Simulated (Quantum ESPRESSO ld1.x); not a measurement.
The numbers below are computed, except where a source is named.
Question: The polonium ion Po79+, 5 electrons, occupied as 1s1 2s2 2p2 (not the ground configuration). Code: ld1.x of Quantum ESPRESSO 7.5. Model: scalar-relativistic Kohn-Sham, LDA (Slater exchange, VWN5 correlation), spin-polarised, spherical densities, point nucleus; open shells are filled with parallel spins first. Some entries of the table are withheld. Estimate them.

orbital,occ.,eigenvalue (Ry),<r^2> (bohr^2),<1/r> (bohr^-1)
1s up,1,(1),0.0003298,106.0
1s down,0,(2),0.0003315,105.8
2s up,1,-1892.33,0.004662,25.92
2s down,1,-1881.65,0.004696,25.82
2p up,2,-1722.32,0.003889,22.59
2p down,0,-1710.79,0.003928,22.46

Answer: 
(1) 1s up eigenvalue (Ry): -7667.86
(2) 1s down eigenvalue (Ry): -7621.11

Run time: the run behind this needed 1.3 s of wall time on one thread (processor not recorded).
